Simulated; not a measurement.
The numbers below are computed, except where a source is named.
Species: the fermium ion Fm37+. Configuration: [Kr] 4d10 4f14 5s2 5p1. Code: a radial shooting solver on a logarithmic mesh with Libxc functionals. Model: scalar-relativistic Kohn-Sham, PBE, spin-unpolarised, spherical densities, point nucleus.

Normalised radial functions P(r) = r R(r), r in bohr:

r,3d
0.0008425,0.0001
0.001088,0.0002
0.001417,0.0004
0.001831,0.0008
0.002365,0.0015
0.003079,0.0030
0.003977,0.0057
0.005138,0.0111
0.00669,0.0219
0.008642,0.0420
0.01125,0.0807
0.01454,0.1494
0.01878,0.2695
0.02445,0.4778
0.03158,0.7953
0.0408,1.2488
0.05312,1.8394
0.06862,2.4323
0.08936,2.8631
0.1154,2.8791
0.1491,2.3994
0.1942,1.5566
0.2508,0.7622
0.3266,0.2499
0.4218,0.0536
0.5449,0.0065
0.7096,0.0003
0.9166,0.0000
1.184,0.0000
1.542,0.0000

3d: eigenvalue -5760.5 eV, 0 radial nodes, <r> = 0.124 bohr, 90 % of the charge inside 0.192 bohr.

The run behind this took 0.13 s of wall time on one thread (processor not recorded).
